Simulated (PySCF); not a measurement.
Job file and geometry (Å, from GFN2-xTB) of an NMR shielding run on `C(BF)#CC(Br)Br`, C3H2BBr2F, GIAO PBE0/pcSseg-1 NMR shielding, non-relativistic, gas phase (PySCF); density fitting, a coarse starting grid and PySCF grid level 2 are the driver's defaults:

```
$ OMP_NUM_THREADS=1 python probes_run.py task.json out

{"job": {"kind": "nmr", "xc": "PBE0", "basis": "pcSseg-1"}, "charge": 0, "multiplicity": 1}
F      3.088166    -0.831740     0.574388
B      2.336143     0.239935     0.618088
C      0.838928     0.099454     0.424188
C     -0.360207     0.015236     0.299733
C     -1.768159    -0.100746     0.095523
Br    -2.285808    -1.967821    -0.294256
Br    -2.339818     1.071957    -1.387652
H      2.849609     1.276756     0.810541
H     -2.345291     0.202963     0.970462
```

Problem. What does the program print?

Solution. 
```
coarse grid: 45632 points
cycle   1  E = -5386.9771655085  dE = -1.548e+00  |g| = 1.114e+00  |ddm| = 3.710e+00
cycle   2  E = -5386.8253152467  dE =  1.519e-01  |g| = 1.130e+00  |ddm| = 1.597e+00
cycle   3  E = -5386.9947270733  dE = -1.694e-01  |g| = 5.510e-01  |ddm| = 1.258e+00
cycle   4  E = -5387.0612548242  dE = -6.653e-02  |g| = 1.815e-01  |ddm| = 5.495e-01
cycle   5  E = -5387.0681604674  dE = -6.906e-03  |g| = 4.578e-02  |ddm| = 1.449e-01
cycle   6  E = -5387.0684904064  dE = -3.299e-04  |g| = 8.821e-03  |ddm| = 3.677e-02
cycle   7  E = -5387.0685063696  dE = -1.596e-05  |g| = 2.566e-03  |ddm| = 1.400e-02
cycle   8  E = -5387.0685083492  dE = -1.980e-06  |g| = 6.384e-04  |ddm| = 4.207e-03
final grid: 93328 points
cycle   9  E = -5387.0685379373  dE =  9.675e-08  |g| = 9.711e-04  |ddm| = 1.695e-03
cycle  10  E = -5387.0685376405  dE =  2.968e-07  |g| = 1.500e-03  |ddm| = 2.157e-03
cycle  11  E = -5387.0685381389  dE = -4.984e-07  |g| = 1.337e-04  |ddm| = 1.347e-03
cycle  12  E = -5387.0685381422  dE = -3.330e-09  |g| = 4.147e-05  |ddm| = 1.215e-04
cycle  13  E = -5387.0685381426  dE = -3.947e-10  |g| = 4.443e-06  |ddm| = 3.556e-05
converged SCF energy = -5387.0685381426

GIAO shielding tensors (ppm)
atom      isotropic    diamagn.    paramagn.     s11        s22        s33       span
  0 F      175.868     466.609    -290.741    -41.293     66.779    502.118    543.411
  1 B       61.083     193.599    -132.516     21.587     65.291     96.371     74.784
  2 C       78.298     254.875    -176.577      9.191     17.771    207.934    198.743
  3 C       73.936     265.297    -191.361    -21.577     -8.441    251.824    273.401
  4 C      121.863     236.911    -115.048     74.754    138.978    151.856     77.102
  5 Br    1560.432    3121.188   -1560.756    558.043   1237.067   2886.186   2328.143
  6 Br    1552.063    3121.166   -1569.103    504.936   1263.107   2888.147   2383.211
  7 H       26.720      28.333      -1.613     24.547     25.840     29.773      5.227
  8 H       25.138      25.681      -0.543     19.915     24.807     30.692     10.777
```

Relativistic effects, spin–orbit coupling among them, are left out; they matter for Br and for the light atoms bonded to it.

Size and cost of the density-fitted run: 177 basis functions, 17 s wall time on 1 thread of an Intel Xeon 6975P-C, shared host; peak memory 0.79 GiB.
